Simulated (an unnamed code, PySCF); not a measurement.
C4H9O, doublet, at a GFN2-xTB geometry. Base run: CASSCF(3,4)/STO-3G in PySCF.

Input for PySCF:
```python
from pyscf import gto, scf, mcscf
import numpy

mol = gto.M(
    atom='''
C     2.28495574    0.29356386   -0.31870923
C     1.27390455   -0.39555219    0.51062439
C    -0.07607375   -0.69959336    0.00022314
C    -1.05955953    0.48467817    0.20203716
O    -2.36879394    0.17235047   -0.19749521
H     2.11445833    0.11008809   -1.37835200
H     2.26222377    1.38042338   -0.16228204
H     3.29176202   -0.03581254   -0.05890168
H     1.44872121   -0.46754721    1.57074274
H    -0.03692275   -0.92341275   -1.07104557
H    -0.50185075   -1.56070959    0.52226773
H    -0.68320346    1.36257618   -0.34173807
H    -1.12478930    0.73264420    1.26318285
H    -2.35940944   -0.07563256   -1.12896502
''',
    basis='sto-3g',
    spin=1,
    verbose=4,
)

mf = scf.ROHF(mol)
mf.kernel()
mc = mcscf.CASSCF(mf, 4, 3)
mc.fix_spin_(ss=0.75)
mc.kernel()
occ = numpy.linalg.eigvalsh(mc.fcisolver.make_rdm1(mc.ci, mc.ncas, mc.nelecas))[::-1]
ss = mc.fcisolver.spin_square(mc.ci, mc.ncas, mc.nelecas)[0]
print('natural occupations', occ.round(4), ' <S^2>', round(ss, 4))
```

Programs used: unnamed code, PySCF; a row that names a program was run with it.

The base run was repeated with changes; each row names its change, and settings that it needs were set with it.

```csv
change,ΔE vs base (mEh),natural occupations,<S^2> of the state
base,0.000,1.98 1.00 0.02 0.00,0.75
conv_tol = 1e-5,0.001,1.98 1.00 0.02 0.00,0.75
"active space = 7 electrons, 7 orbitals",-40.791,1.98 1.98 1.97 1.00 0.03 0.02 0.02,0.75
"active space = 5 electrons, 4 orbitals",-0.645,2.00 1.98 1.00 0.02,0.75
code = unnamed,1.138,-,-
"active space = 7 electrons, 5 orbitals",-0.121,2.00 2.00 1.98 1.00 0.02,0.75
"active space = 7 electrons, 8 orbitals",-41.614,1.98 1.98 1.97 1.00 0.03 0.02 0.02 0.00,0.75
"code = unnamed; correction = SC-NEVPT2, all electrons",-208.4,-,-
"active space = 9 electrons, 9 orbitals",-61.609,1.98 1.98 1.98 1.97 1.00 0.03 0.02 0.02 0.02,0.75
fix_spin_ = off,0.000,1.98 1.00 0.02 0.00,0.75
orbitals = fixed (CASCI),19.878,2.00 1.00 0.00 0.00,0.75
```

Active orbitals are taken around the Fermi level unless the row says otherwise; CASSCF can end in different local minima, and two programs can end on different orbitals. State-averaged rows give the lowest state.

Open shells are given as the SCF converged; they aren't shown to be the lowest states, and a large step between rows can be another state.
